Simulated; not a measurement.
Neutral germanium, 32 electrons, occupied as [Ar] 3d10 4s2 4p2. All-electron calculation, scalar-relativistic Kohn-Sham, RPBE, spin-polarised, spherical densities, point nucleus; open shells are filled with parallel spins first. Program: a radial shooting solver on a logarithmic mesh with Libxc functionals.

Normalised radial functions P(r) = r R(r), r in bohr:

```
   r/bohr * 3p up, o 3d down, + 4s up (the largest magnitude, 1.34, reaches the edge; | marks zero, & curves that meet)
 0.001567                             &
 0.002073                             &+
 0.002743                             &+
 0.003629                             &+
 0.004802                             &+
 0.006354                             &+
 0.008407                             & +
  0.01112                             o*+
  0.01472                             o*+
  0.01947                             o &
  0.02577                             o +*
  0.03409                             o +  *
  0.04511                             |&     *
  0.05968                             +o        *
  0.07897                           + | o          *
   0.1045                          +  |   o         *
   0.1383                         +   |     o      *
   0.1829                          +  |       * o
    0.242                           * +              o
   0.3202               *             |   +              o
   0.4237     *                       |      +               o
   0.5606  *                          |     +                o
   0.7418      *                      |+                  o
   0.9815               *       +     |              o
    1.299                +     *      |         o
    1.718              +            * |    o
    2.274               +             * o
    3.008                    +        *o
     3.98                         +   &
    5.266                           + &
    6.968                             &
     9.22                             &
```

3p up: eigenvalue -115.44 eV, 1 radial node at r = 0.231 bohr, <r> = 0.647 bohr, 90 % of the charge inside 0.995 bohr. 3d down: eigenvalue -28.957 eV, 0 radial nodes, <r> = 0.734 bohr, 90 % of the charge inside 1.24 bohr. 4s up: eigenvalue -12.182 eV, 3 radial nodes at r = 0.0605, 0.249, 0.768 bohr, <r> = 2.13 bohr, 90 % of the charge inside 3.21 bohr.

Time and hardware: the calculation behind this took 0.25 s of wall time on one thread (processor not recorded).
